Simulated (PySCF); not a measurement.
## Löwdin shares of the frontier orbitals

C3H5Cl3OSi.
Atom-mapped SMILES: `[O:1]=[CH:2][C@H:3]([SiH3:4])[C:5]([Cl:6])([Cl:7])[Cl:8]` (hydrogens: H9 on C2; H10 on C3; H11, H12, H13 on Si4)

Geometry (GFN2-xTB, Å), atoms numbered from 1 in this order:
```xyz
13
C3H5Cl3OSi angstrom
O     -2.107   -1.224    0.851
C     -1.003   -1.171    0.385
C     -0.091   -0.004    0.521
Si    -0.702    1.239   -0.846
C      1.358   -0.351    0.355
Cl     1.831   -1.729    1.402
Cl     2.392    1.029    0.788
Cl     1.703   -0.792   -1.330
H     -0.604   -1.987   -0.246
H     -0.244    0.462    1.496
H     -1.011    0.481   -2.054
H     -1.899    1.848   -0.276
H      0.372    2.200   -1.064
```

Computed with TDDFT B3LYP/def2-SVPD, vertical, gas phase, core orbitals frozen in the response (PySCF 2.14.0, density-fitted response routines).

Kohn–Sham orbitals with the atoms that hold most of them (Löwdin shares over 4%, at most four atoms; ? is withheld):

```tsv
orbital	ε (eV)	atoms
HOMO-3	-9.19	Cl7 51%, Cl8 26%, Cl6 7%
HOMO-2	-9.00	Cl6 50%, Cl8 15%, C3 11%, Si4 7%
HOMO-1	-8.83	?
HOMO	?	O1 59%, C2 15%, C3 10%, H9 8%
LUMO	-1.74	?
LUMO+1	-1.33	Cl8 27%, C5 19%, Cl7 14%, Cl6 12%
LUMO+2	-0.73	Cl6 29%, C5 27%, Si4 12%, Cl7 10%
```

Q: Give the leading atoms of the LUMO.

A: C2 (bonded to C, O and H) 26%; O1 (bonded to C) 23%; Cl6 (bonded to C) 14%; C5 (bonded to C and 3 Cl) 9%. By element: carbon 35% or more, oxygen 23%, chlorine 14% or more.

Q: Give the leading atoms of the HOMO-1.

A: Cl6 (bonded to C) 38%; Cl7 (bonded to C) 37%; Cl8 (bonded to C) 23%.

Q: What is the HOMO energy, and the HOMO–LUMO gap?

A: ε(HOMO) = -7.67 eV; the gap is 5.92 eV (0.2176 hartree).

Q: How does S1 compare with the orbital gap of 5.92 eV?

A: S1 is at 4.24 eV (f = 0.0008), 1.68 eV below the gap, made of HOMO→LUMO (82%), HOMO→LUMO+1 (16%). Without the coupling terms of the response equations the lowest excitation would equal the gap.

Q: Give energy, strength and leading configuration of S1, S2, S3 and S6, and follow the Löwdin shares of the leading atoms from the occupied to the empty orbital.

A: 
- S1 (4.24 eV, f 0.0008), HOMO→LUMO (82%): O1 59% → 23%, C2 15% → 26%
- S2 (5.46 eV, f 0.0010), HOMO→LUMO+1 (82%): O1 59% → at most 12%, C2 15% → at most 12%, Cl8 at most 8% → 27%, C5 at most 8% → 19%
- S3 (6.05 eV, f 0.0020), HOMO-1→LUMO (76%): Cl6 38% → 14%, Cl7 37% → at most 9%, C2 at most 3% → 26%, O1 at most 3% → 23%
- S6 (6.25 eV, f 0.020), HOMO-2→LUMO (76%): Cl6 50% → 14%, Cl8 15% → at most 9%, C2 at most 8% → 26%, O1 at most 8% → 23%

Hardware: an Arm Neoverse N1 with one thread, shared host with 64 logical CPUs at a one-minute load of 58. Cost: 90 s wall, 1.0 GiB resident at most.

One conformer stands for the species.
